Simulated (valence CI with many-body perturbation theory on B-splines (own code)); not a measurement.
# Bk76+: magnetic and hyperfine properties of the levels

Calculated by relativistic CI+MBPT: three valence electrons over a frozen Dirac-Fock core [Ar], radial functions for each j: 7 s, 7 p, 8 d, 6 f, 4 g, 1 h, with the one-electron correlation potential Σ1 (screened to all orders), the two-electron term Σ2, the three-electron term Σ3, Breit, model QED; selected single and double excitations, second order for the rest, scaled by the run's own slope (own B-spline code, finite nucleus).

The last digits are not significant, and no measured levels were compared; by estimate large intervals hold to a few tenths of a per cent, small ones and those within an open d or f shell to about a per cent. Excitations out of the core, of the other parity, are not computed and may begin above about 335 eV (a cautious bound); beyond it only levels of the ground parity were kept, without lifetimes. Only levels of the ground parity were solved; by the run's estimate the other parity begins above the list, which can be wrong where configurations are misplaced.

A/g_I is the dipole constant over the nuclear g factor μ/I (μ in nuclear magnetons, uniformly magnetised nucleus), B/Q the quadrupole constant per barn. Both hold the static response of the core; the bare values leave it out. Large factors of s and p1/2 electrons are usually good to 5 to 10 %; those of open d and f shells near neutrality can be off by tens of per cent, and small factors of p3/2, d and f electrons come from cancelling terms and can be off by a factor of two or in sign, in half-filled shells by more. B is blank for J = 1/2, where it vanishes, and for nearly pure S terms. Energies count from the lowest level.

Levels are named by their leading jj configuration (3d3/2^4 stands for four electrons in 3d with j = 3/2), which in mixed levels can hold well under half, so a name can repeat and another be missing. Letters in brackets count levels of one name in rising energy.

```tsv
Level	E (Ry)	g	A/g_I (MHz)	A/g_I bare	B/Q (MHz/b)	B/Q bare
(3d3/2^3) J=3/2	0.000	0.751	290000	289000	-206000	-207000
(3d3/2^2 3d5/2) J=5/2 [a]	18.451	1.049	161000	162000	-113000	-113000
(3d3/2^2 3d5/2) J=3/2	19.067	1.134	129000	131000	-23900	-24000
(3d3/2^2 3d5/2) J=9/2	19.306	1.007	186000	187000	219000	218000
(3d3/2^2 3d5/2) J=7/2	19.460	1.014	180000	181000	94200	94100
(3d3/2^2 3d5/2) J=1/2	19.624	1.747	-142000	-136000		
(3d3/2^2 3d5/2) J=5/2 [b]	22.257	1.180	110000	112000	350000	351000
(3d3/2 3d5/2^2) J=7/2 [a]	37.727	1.127	125000	127000	-44500	-44800
(3d3/2 3d5/2^2) J=9/2	38.194	1.113	136000	138000	47000	46500
(3d3/2 3d5/2^2) J=3/2 [a]	38.847	1.072	159000	160000	-185000	-185000
(3d3/2 3d5/2^2) J=11/2	39.068	1.069	155000	156000	393000	394000
(3d3/2 3d5/2^2) J=1/2	39.145	1.549	-75200	-70800		
(3d3/2 3d5/2^2) J=5/2 [a]	39.184	1.321	34300	37200	186000	186000
(3d3/2 3d5/2^2) J=7/2 [b]	40.118	1.061	162000	163000	78400	78900
(3d3/2 3d5/2^2) J=5/2 [b]	40.286	1.060	166000	167000	-56700	-56800
(3d3/2 3d5/2^2) J=3/2 [b]	42.494	0.832	268000	268000	267000	268000
```

Cost: the run behind this took 12 s on one thread of Intel Xeon at 2.3 GHz. The host was shared with other jobs, which can slow a run.
